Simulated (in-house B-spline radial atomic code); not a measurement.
Ionisation energies with and without relativity, with size and susceptibility from the Dirac run. Dirac energy differences include first-order Breit, QED and recoil terms. NIST's values go from ground level to ground level; the uncertainty of those that are theory runs from under 0.1 % in few-electron ions to several per cent in heavy many-electron ones. Computed with an all-electron radial atomic-structure program (B-spline basis): non-relativistic Hartree-Fock and Dirac-Hartree-Fock, averages of the configuration (point nuclei without relativity, finite nuclei with it).

For ions that NIST doesn't list, the configuration is carried over from the isoelectronic series.

```tsv
ion	configuration	configuration after	ionisation non-relativistic (eV)	ionisation Dirac Breit and QED (eV)	tabulated value (eV)	tabulated kind	radius at density 0.001 (bohr)	diamagnetic susceptibility (10⁻⁶ cm³/mol)
Al3+	[He] 2s2 2p6	[He] 2s2 2p5	118.57	118.54	119.9924	measured	1.948	-2.8725
Sc3+	[Ne] 3s2 3p6	[Ne] 3s2 3p5	72.48	72.49	73.4894	measured	2.722	-9.9259
Ge3+	[Ar] 3d10 4s1	[Ar] 3d10	43.98	44.60	45.7155	measured	3.074	-11.618
Mo3+	[Kr] 4d3	[Kr] 4d2	38.71	38.22	40.33	semi-empirical	3.279	-20.477
Rh3+	[Kr] 4d6	[Kr] 4d5	45.93	45.34	42	tabulated theory	3.149	-20.779
Ag3+	[Kr] 4d8	[Kr] 4d7	50.70	50.02	49	tabulated theory	3.043	-20.525
Er3+	[Xe] 4f11	[Xe] 4f10	46.86	41.27	42.42	semi-empirical	3.118	-26.137
Hf3+	[Xe] 4f14 5d1	[Xe] 4f14	32.98	31.97	33.37	semi-empirical	3.282	-26.502
W3+	[Xe] 4f14 5d3	[Xe] 4f14 5d2	37.14	36.00	38.2	semi-empirical	3.415	-28.32
Re3+	[Xe] 4f14 5d4	[Xe] 4f14 5d3	39.22	38.02	39.1	tabulated theory	3.407	-28.841
Bh3+	[Rn] 5f14 6d4	[Rn] 5f14 6d3	37.08	34.98	37.3	semi-empirical	3.653	-41.555
Hs3+	[Rn] 5f14 6d4 7s1	[Rn] 5f14 6d4	-	36.05	37.7	semi-empirical	3.798	-43.816
Og3+	[Rn] 5f14 6d10 7s2 7p3	[Rn] 5f14 6d10 7s2 7p2	34.51	37.35	-	-	3.984	-51.951
```

Run times: 51 timed runs behind this took 0.02 to 2.3 s of wall time each (median 0.67 s), on one thread (processor not recorded).
